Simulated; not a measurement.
`N[Si](N)(N)N` + `OC(F)F` → `N[SiH](N)N` + `NC(O)(F)F`  (formal exchange of groups at the Si–N bond)

Program: an electronic-structure code. Geometries: PBE0-D4/def2-TZVP. ΔE: electronic, gas phase. CCSD(T)/CBS is the MP2 limit (def2-TZVPP, def2-QZVPP) plus CCSD(T) − MP2 in def2-TZVPP, frozen cores. DFT in def2-TZVPP. HSE06 is defined as in plane-wave codes. One conformer a species, not always the lowest.

`N[Si](N)(N)N`:

Z-matrix (Å, degrees):
```
Si
N 1 1.717
N 1 1.716 2 113.2
N 1 1.717 2 113.2 3 115.8
N 1 1.717 2 102.3 3 -122.1
H 2 1.007 1 120.2 3 -46.2
H 2 1.007 1 119.9 3 168.6
H 3 1.007 1 119.9 2 75.6
H 3 1.007 1 120.2 2 -69.6
H 4 1.007 1 120.2 2 46.2
H 4 1.007 1 119.9 2 -168.6
H 5 1.007 1 120.2 2 -168.3
H 5 1.007 1 119.9 2 46.5
```

`OC(F)F`:

Z-matrix (Å, degrees):
```
C
F 1 1.355
F 1 1.355 2 105.7
O 1 1.346 2 111.4 3 -121.2
H 1 1.091 2 109.4 3 117.7
H 4 0.966 1 108.8 2 58.9
```

`N[SiH](N)N`:

Z-matrix (Å, degrees):
```
Si
N 1 1.716
N 1 1.716 2 123.1
N 1 1.711 2 104.0 3 117.3
H 1 1.491 2 103.6 3 -116.5
H 2 1.006 1 120.2 3 83.5
H 2 1.007 1 121.2 3 -64.5
H 3 1.006 1 120.2 2 -83.5
H 3 1.007 1 121.2 2 64.5
H 4 1.006 1 120.0 2 -171.6
H 4 1.006 1 120.0 2 41.7
```

`NC(O)(F)F`:

Cartesian coordinates in Å:
```
N 0.802 -0.183 0.852
C -0.342 -0.049 0.052
O -0.073 0.369 -1.220
F -0.993 -1.238 0.002
F -1.197 0.826 0.637
H 1.277 0.707 0.931
H 1.429 -0.868 0.452
H -0.904 0.437 -1.706
```

| level | ΔE (eV) |
| --- | --- |
| B2PLYP | 0.92 |
| r2SCANh | 0.87 |
| HSE06 | 0.84 |
| BHLYP | 0.90 |

(1) What does CCSD(T)/CBS give? (Best estimate.)

Largest T1 diagnostic among the species: 0.012.

## Answers

(1) The program gave: +0.95 eV. The listed levels differ from it by -0.03, -0.08, -0.11, -0.05 eV.

At CCSD(T), def2-SVP lies −0.39 eV from the extrapolated value and def2-TZVPP −0.04 eV. The D4 term adds +0.05 eV with B3LYP and +0.03 eV with PBE0; it sums over pairs of atoms, weighted by their polarisabilities, and B3LYP, whose exchange is more repulsive, gets the larger term. Leaving LDA and LC-ωPBE aside and taking each functional with its dispersion term where it has one, the values, not all of them listed here, spread over 0.09 eV, from ωB97X-V to BLYP-D4. LDA lies −0.06 eV from PBE without D4.

B3LYP here is the variant with VWN-RPA as its local correlation; programs differ in this.

CCSD(T)/CBS has its own doubt, a few kJ/mol and more with outer-core shells, so smaller differences from it don't rank the levels.

Wall times of runs on species here (6 to 13 atoms): BLYP-D4/def2-TZVPP single point (4 runs), 1.3 to 2.4 s each; PBE0-D4/def2-TZVPP single point (4 runs), 1.4 to 3.3 s each; CCSD(T)/def2-SVP single point (4 runs), 1.4 to 7.5 s each; MP2/def2-QZVPP single point (4 runs), 7.5 to 31 s each; PBE0-D4/def2-TZVP relaxation (4 runs), 12 to 25 s each; CCSD(T)/def2-TZVPP single point (4 runs), 18 s to 4.4 min each. They ran on 2 to 4 threads of Arm Neoverse V1 (where recorded). Some hosts were shared, and the program was a development build.
